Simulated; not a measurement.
C₂H₇ClInNO, SMILES `C[N](C)[In]([OH])[Cl]`, relaxed with RKS PBE0-D4/def2-TZVP from a GFN2-xTB geometry. The force threshold is 0.005 eV/Å; the program also tests the step.

Total charge 0; spin multiplicity 1. In: def2 effective core potential.

Start:

```xyz
13

C    -0.016    0.743    1.318
N    -0.152   -0.430    0.488
C    -1.522   -0.872    0.380
In    0.888   -0.167   -1.376
O     2.423    1.069   -1.245
Cl    0.961   -1.485   -3.303
H    -0.204    0.450    2.356
H     1.006    1.115    1.240
H    -0.720    1.547    1.057
H    -1.583   -1.696   -0.334
H    -2.221   -0.077    0.080
H    -1.838   -1.242    1.362
H     2.980    1.045   -2.022
```

```csv
step,energy (eV),largest force (eV/Å),largest move (Å)
1,-23415.4195,1.864,0.000
2,-23415.6181,0.351,0.140
3,-23415.6454,0.382,0.086
4,-23415.6613,0.339,0.136
5,-23415.6663,0.169,0.037
6,-23415.6716,0.248,0.125
7,-23415.6746,0.064,0.022
8,-23415.6755,0.040,0.036
9,-23415.6762,0.024,0.026
10,-23415.6765,0.018,0.026
11,-23415.6766,0.023,0.024
12,-23415.6767,0.018,0.017
13,-23415.6768,0.013,0.016
14,-23415.6768,0.009,0.010
15,-23415.6768,0.002,0.011
```

End:

```xyz
13

C    -0.120    0.840    1.347
N    -0.278   -0.049    0.224
C    -1.471   -0.854    0.276
In    1.028   -0.141   -1.267
O     2.651    0.976   -1.311
Cl    0.661   -1.610   -3.032
H    -0.073    0.283    2.295
H     0.796    1.427    1.263
H    -0.962    1.544    1.424
H    -1.544   -1.508   -0.596
H    -2.377   -0.230    0.302
H    -1.487   -1.490    1.173
H     3.177    0.810   -2.098
```

It took 33 s on 2 threads of an AMD EPYC 7R13 on a shared host and a share of an NVIDIA H100 80 GB, with 0.94 GiB of host memory at the peak.
